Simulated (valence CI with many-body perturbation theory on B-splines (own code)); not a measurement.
**Mt77+: electric-dipole lines**

Calculated by valence CI with perturbative core correlation (CI+MBPT): four valence electrons over a frozen Dirac-Fock core [Ar] 3d10, radial functions for each j: 11 s, 11 p, 10 d, 8 f, 5 g, 2 h, with the one-electron correlation potential Σ1 (screened to all orders), the two-electron term Σ2, the three-electron term Σ3, Breit, model QED; selected single and double excitations, second order for the rest, scaled by the run's own slope (own B-spline code, finite nucleus).

No measured spectrum was set against this ion. As an estimate, large intervals hold to a few tenths of a per cent, small ones and those within an open d or f shell to about a per cent. Among the levels kept, up to 590 cm⁻¹ of a level comes from second order outside the variational space, and about a tenth of that is noise between levels of different J, which matters for small intervals.

Lines 51 to 100 of 564 in falling wavelength, among levels below 2746.8 eV, chosen from the strongest by gf and those to the six lowest levels. Wavelengths and rates use the calculated energies. Electric multipoles are in the length gauge, E1 and E2 with the static RPA response of the core. Weak lines are less certain than strong ones. Lines between different terms over intervals too small for the method are left out, as are lines whose strength nearly cancels. Where a level lies close to another of its J and parity, the split of strength between their lines is uncertain. The highest levels of a list are the least certain.

Levels are named by their leading jj configuration (3d3/2^4 stands for four electrons in 3d with j = 3/2), which in mixed levels can hold well under half, so a name can repeat and another be missing. Letters in brackets count levels of one name in rising energy.

| λ vac (Å) | Upper | Lower | A (s⁻¹) | S (a.u.) with core polarisation | S without |
| --- | --- | --- | --- | --- | --- |
| 58.75 | (4s 4p1/2^2 4d5/2) J=2 | (4s^2 4p1/2 4d5/2) J=3 | 1.03e+11 | 5.14e-02 | 5.39e-02 |
| 58.67 | (4s 4p1/2^2 4d3/2) J=2 | (4s^2 4p1/2 4d3/2) J=2 | 6.89e+10 | 3.43e-02 | 3.60e-02 |
| 58.49 | (4s 4p1/2 4p3/2 4f7/2) J=4 [c] | (4s^2 4p3/2 4f7/2) J=4 | 3.56e+10 | 3.17e-02 | 3.32e-02 |
| 58.42 | (4s 4p1/2 4p3/2 4d5/2) J=3 [d] | (4s^2 4p3/2 4d5/2) J=3 | 6.00e+10 | 4.13e-02 | 4.34e-02 |
| 58.29 | (4s 4p1/2 4d3/2 4d5/2) J=3 [c] | (4s^2 4d3/2 4d5/2) J=4 | 4.79e+10 | 3.28e-02 | 3.44e-02 |
| 58.27 | (4s 4p1/2 4p3/2 4f7/2) J=3 [c] | (4s^2 4p3/2 4f7/2) J=4 | 7.58e+10 | 5.18e-02 | 5.43e-02 |
| 58.22 | (4p1/2^2 4d3/2^2) J=2 | (4s 4p1/2 4d3/2^2) J=3 | 1.26e+11 | 6.11e-02 | 6.42e-02 |
| 58.00 | (4s 4p1/2 4p3/2 4f7/2) J=4 [c] | (4s^2 4p3/2 4f7/2) J=3 | 3.14e+10 | 2.72e-02 | 2.85e-02 |
| 57.95 | (4s 4p1/2 4p3/2 4d5/2) J=4 [b] | (4s^2 4p3/2 4d5/2) J=4 | 3.73e+10 | 3.22e-02 | 3.38e-02 |
| 57.78 | (4s 4p1/2 4p3/2 4f7/2) J=5 [c] | (4s^2 4p3/2 4f7/2) J=5 | 6.14e+10 | 6.43e-02 | 6.74e-02 |
| 57.65 | (4s 4p1/2 4p3/2 4d5/2) J=2 [d] | (4s^2 4p3/2 4d5/2) J=3 | 7.88e+10 | 3.72e-02 | 3.91e-02 |
| 57.51 | (4s 4p1/2 4p3/2 4f5/2) J=2 [d] | (4s^2 4p3/2 4f5/2) J=3 | 5.38e+10 | 2.53e-02 | 2.65e-02 |
| 57.39 | (4s 4p1/2 4p3/2 4f5/2) J=3 [e] | (4s^2 4p3/2 4f5/2) J=4 | 7.12e+10 | 4.65e-02 | 4.88e-02 |
| 57.22 | (4s 4p1/2 4p3/2 4f7/2) J=4 [d] | (4s^2 4p3/2 4f7/2) J=5 | 6.71e+10 | 5.59e-02 | 5.86e-02 |
| 57.13 | (4p1/2^2 4p3/2 4d5/2) J=2 | (4s 4p1/2 4p3/2 4d5/2) J=3 [b] | 8.48e+10 | 3.90e-02 | 4.09e-02 |
| 57.08 | (4p1/2^2 4p3/2 4d5/2) J=3 | (4s 4p1/2 4p3/2 4d5/2) J=4 [c] | 7.36e+10 | 4.73e-02 | 4.97e-02 |
| 56.71 | (4s 4p1/2^2 4p3/2) J=1 | (4s^2 4p1/2 4p3/2) J=2 | 1.26e+11 | 3.39e-02 | 3.55e-02 |
| 56.44 | (4s 4p1/2 4p3/2^2) J=2 [b] | (4s^2 4p3/2^2) J=2 | 7.42e+10 | 3.29e-02 | 3.45e-02 |
| 56.10 | (4s 4p1/2 4p3/2 4d5/2) J=3 [c] | (4s^2 4p3/2 4d5/2) J=4 | 7.91e+10 | 4.82e-02 | 5.06e-02 |
| 55.38 | (4p1/2^2 4p3/2^2) J=2 | (4s 4p1/2 4p3/2^2) J=3 | 1.38e+11 | 5.77e-02 | 6.06e-02 |
| 55.28 | (4p1/2^2 4p3/2 4d5/2) J=2 | (4s 4p1/2 4p3/2 4d5/2) J=3 [a] | 5.07e+10 | 2.11e-02 | 2.22e-02 |
| 55.25 | (4s 4p1/2 4p3/2 4d5/2) J=4 [c] | (4s^2 4p3/2 4d5/2) J=4 | 3.23e+10 | 2.42e-02 | 2.53e-02 |
| 55.08 | (4s 4p1/2 4p3/2 4d3/2) J=2 [d] | (4s^2 4p3/2 4d3/2) J=3 | 8.74e+10 | 3.61e-02 | 3.78e-02 |
| 55.01 | (4s 4p1/2^2 4p3/2) J=1 | (4s^2 4p1/2 4p3/2) J=1 | 3.81e+10 | 9.39e-03 | 9.83e-03 |
| 54.98 | (4p1/2^2 4p3/2 4d5/2) J=4 | (4s 4p1/2 4p3/2 4d5/2) J=5 | 1.43e+11 | 1.05e-01 | 1.11e-01 |
| 54.46 | (4p1/2^2 4p3/2 4d5/2) J=3 | (4s 4p1/2 4p3/2 4d5/2) J=4 [b] | 5.96e+10 | 3.33e-02 | 3.49e-02 |
| 54.36 | (4p1/2^2 4p3/2 4d3/2) J=3 | (4s 4p1/2 4p3/2 4d3/2) J=4 | 1.65e+11 | 9.18e-02 | 9.63e-02 |
| 53.98 | (4p1/2^2 4d3/2^2) J=2 | (4s 4p1/2 4d3/2^2) J=2 [a] | 5.83e+10 | 2.26e-02 | 2.37e-02 |
| 53.71 | (4p1/2^2 4p3/2 4d3/2) J=2 | (4s 4p1/2 4p3/2 4d3/2) J=3 [a] | 1.11e+11 | 4.25e-02 | 4.45e-02 |
| 50.91 | (4p1/2^2 4p3/2 4d5/2) J=4 | (4s 4p1/2 4p3/2 4d5/2) J=4 [a] | 5.69e+10 | 3.33e-02 | 3.49e-02 |
| 50.26 | (4p1/2^2 4p3/2 4d3/2) J=1 | (4s 4p1/2 4p3/2 4d3/2) J=2 [a] | 1.08e+11 | 2.03e-02 | 2.12e-02 |
| 47.43 | (4s 4p1/2^2 4d3/2) J=1 | (4s 4p1/2^2 4p3/2) J=1 | 6.96e+10 | 1.10e-02 | 1.15e-02 |
| 46.13 | (4s 4p1/2^2 4d3/2) J=2 | (4s 4p1/2^2 4p3/2) J=1 | 1.50e+10 | 3.63e-03 | 3.80e-03 |
| 44.90 | (4s^2 4p1/2 4d3/2) J=2 | (4s^2 4p1/2 4p3/2) J=2 | 6.31e+10 | 1.41e-02 | 1.47e-02 |
| 44.72 | (4s 4p1/2 4d3/2 4d5/2) J=4 [b] | (4s 4p1/2 4p3/2 4d5/2) J=4 [b] | 6.13e+10 | 2.44e-02 | 2.54e-02 |
| 43.83 | (4s^2 4p1/2 4d3/2) J=2 | (4s^2 4p1/2 4p3/2) J=1 | 4.06e+09 | 8.43e-04 | 8.74e-04 |
| 43.49 | (4s 4p1/2^2 4d3/2) J=1 | (4s 4p1/2^2 4p3/2) J=2 | 2.04e+10 | 2.48e-03 | 2.59e-03 |
| 42.40 | (4s 4p1/2^2 4d3/2) J=2 | (4s 4p1/2^2 4p3/2) J=2 | 7.37e+10 | 1.39e-02 | 1.44e-02 |
| 42.33 | (4s 4p1/2 4d3/2 4d5/2) J=5 | (4s 4p1/2 4p3/2 4d5/2) J=5 | 8.29e+10 | 3.41e-02 | 3.55e-02 |
| 41.35 | (4s^2 4d3/2 4f5/2) J=4 | (4s^2 4d3/2 4d5/2) J=4 | 4.94e+10 | 1.55e-02 | 1.61e-02 |
| 39.11 | (4s^2 4p1/2 4d3/2) J=1 | (4s^2 4p1/2 4p3/2) J=1 | 4.63e+10 | 4.10e-03 | 4.25e-03 |
| 37.47 | (4s^2 4d3/2 4f7/2) J=5 | (4s^2 4p3/2 4f5/2) J=4 | 8.65e+10 | 2.47e-02 | 2.56e-02 |
| 36.85 | (4s 4p1/2 4p3/2 4f7/2) J=5 [b] | (4s 4p1/2 4p3/2 4d5/2) J=4 [c] | 6.32e+10 | 1.72e-02 | 1.77e-02 |
| 36.84 | (4s 4p1/2 4p3/2 4f7/2) J=3 [c] | (4s 4p1/2 4p3/2 4d5/2) J=2 [d] | 2.84e+11 | 4.91e-02 | 5.09e-02 |
| 36.78 | (4s^2 4p3/2 4f7/2) J=3 | (4s^2 4p3/2 4d5/2) J=3 | 1.16e+11 | 1.99e-02 | 2.07e-02 |
| 36.61 | (4s 4p1/2 4p3/2 4f7/2) J=4 [c] | (4s 4p1/2 4p3/2 4d5/2) J=3 [d] | 2.14e+11 | 4.66e-02 | 4.82e-02 |
| 36.59 | (4s^2 4p3/2 4f7/2) J=4 | (4s^2 4p3/2 4d5/2) J=3 | 3.36e+11 | 7.32e-02 | 7.57e-02 |
| 36.48 | (4s^2 4d3/2 4f7/2) J=4 | (4s^2 4p3/2 4f5/2) J=3 | 1.81e+11 | 3.91e-02 | 4.05e-02 |
| 36.46 | (4s 4p1/2 4p3/2 4f7/2) J=1 | (4s 4p1/2 4p3/2 4d5/2) J=0 | 2.80e+11 | 2.01e-02 | 2.08e-02 |
| 36.36 | (4s 4p1/2 4p3/2 4f7/2) J=4 [d] | (4s 4p1/2 4p3/2 4d5/2) J=3 [d] | 8.56e+10 | 1.83e-02 | 1.89e-02 |

The run behind this took 2.8 min of wall time on one thread of AMD EPYC 7R43 (Zen 3). The host was shared, so the time is rough.
